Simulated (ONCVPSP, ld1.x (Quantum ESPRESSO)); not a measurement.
**Pseudopotentials across the periodic table**

Generated with ld1.x 7.5 (TM, RRKJ, ultrasoft, PAW), atompaw 4.2 or ONCVPSP 4.0.1. The cutoff is in Ry: for ld1.x and atompaw files where the sum of valence levels is converged to 10 mRy in a Bessel basis, for ONCV files where the hardest occupied wave has 1 mHa per electron of residual kinetic energy. The error is the largest all-electron minus pseudo excitation energy over each file’s own four to seven test configurations (ionisations up to +4, promotions, holes and added fractions of an electron), all of which were solved. The labels leave out finer settings (local radius, basis sizes, second energies), which also bear on the numbers. Spin-polarised tests are not counted. The rows are a selection from randomly drawn settings: files with unsolved tests, undetermined cutoffs or missed reference levels are left out.

A true bound ghost makes a file unfit for plane-wave use even where its test errors are small: the radial tests pick states by their node count and pass the ghost by.

| element | potential | cutoff (Ry) | largest error (meV) | bound ghosts |
| --- | --- | --- | --- | --- |
| N | ONCV, PBE, scalar-relativistic, rc 0.90/1.95 (sp), local smoothed, core correction no, reference 2s2 2p1, qcut 9/5.9, projectors 2/2 | 65 | +1205 | none |
| Ga | ONCV, PBE, scalar-relativistic, rc 1.10/1.05/0.80 (spd), local smoothed, core correction no, reference 3s2 3p6 3d10 4s1 4p2, qcut 14/16.6/23.7, projectors 3/2/2 | 361 | -67 | none |
| Nd | ONCV, PBE, scalar-relativistic, rc 2.60/2.05/2.45 (spd), local smoothed, core correction yes, reference 5s2 5p6 5d1 6s1, qcut 6/6/3.5, projectors 2/2/2 | 26 | -28 | none |
| Pt | ONCV, LDA (Perdew-Zunger), fully relativistic, rc 1.50/1.30/1.60 (spd), local smoothed, core correction yes, reference 5s2 5p6 5d10, qcut 9.8/7.3/5.1, projectors 2/2/2 | 139 | +10 | d5/2 |
| At | ONCV, PBEsol, scalar-relativistic, rc 1.20/1.55/1.40/1.50 (spdf), local smoothed, core correction yes, reference 5s2 5p6 5d10 6s2 6p5, qcut 11.1/8.5/11.3/7.3, projectors 3/2/3/1 | 92 | -31 | none |
| Pa | ONCV, PBE, scalar-relativistic, rc 2.10/1.90/4.00/1.70 (spdf), local smoothed, core correction yes, reference 5f2 6s2 6p6 6d1 7s1.5, qcut 4.5/3.5/4.4/9.6, projectors 3/2/2/3 | 85 | -8.2 | none |
| Bk | ONCV, PBE, fully relativistic, rc 1.40/2.20/2.15/1.00 (spdf), local smoothed, core correction yes, reference 5f9 6s2 6p6, qcut 3.9/6.7/4.8/11.1, projectors 2/2/3/2 | 196 | -24 | s, p3/2, d5/2, p1/2, d3/2 |

Question: Fill in the row for Hf: ONCV, PBEsol, scalar-relativistic, rc 1.75/1.35/2.80/2.90 (spdf), local smoothed, core correction yes, reference 5s2 5p6 5d2 6s0.5, qcut 6.6/5.1/5.6/3.4, projectors 2/2/2/1.

Answer: cutoff 312 Ry, largest error -6.0 meV, bound ghosts: none.

Question: Fill in the row for As: ultrasoft, Wu–Cohen, scalar-relativistic, rc 1.85/1.95/1.65 (spd), local smoothed, core correction no, reference 4s1 4p4.

Answer: cutoff 12 Ry, largest error -49 meV, bound ghosts: none.

Timing: 9 timed runs behind this took 2.4 to 31 s of wall time each (median 7.8 s), on one thread (processor not recorded).
